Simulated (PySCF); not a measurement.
Input for PySCF, for the CH3S radical with one C–H bond stretched to 1.3 times its length:
```python
from pyscf import gto, scf, dft

mol = gto.Mole()
mol.atom = '''
    C    -1.10429770   -0.03302885   -0.00267183
    S     0.68716345    0.02055263    0.00166258
    H    -1.43620067   -0.64745027   -0.83576429
    H    -1.54855196   -0.59078084    1.21743121
    H    -1.48659665    0.97885016   -0.11067499
'''
mol.basis = '6-31g**'
mol.spin = 1
mol.verbose = 4
mol.build()

mf = dft.UKS(mol)
mf.xc = 'blyp'
mf.kernel()
```

**Question.** Predict the <S^2> from PySCF with BLYP/6-31G**.

**Answer.** 0.753

**Question.** What dipole moment does BLYP/6-31G** give?

**Answer.** 1.82 D

**Question.** What number of basis functions does BLYP/6-31G** give?

**Answer.** 47

**Question.** What nuclear repulsion energy does BLYP/6-31G** give?

**Answer.** 47.5995 Eh

**Question.** Predict the HOMO energy (the highest occupied level of either spin) from BLYP/6-31G**.

**Answer.** -4.98 eV

These values belong to the state on which the SCF converged, which isn't shown to be the lowest.
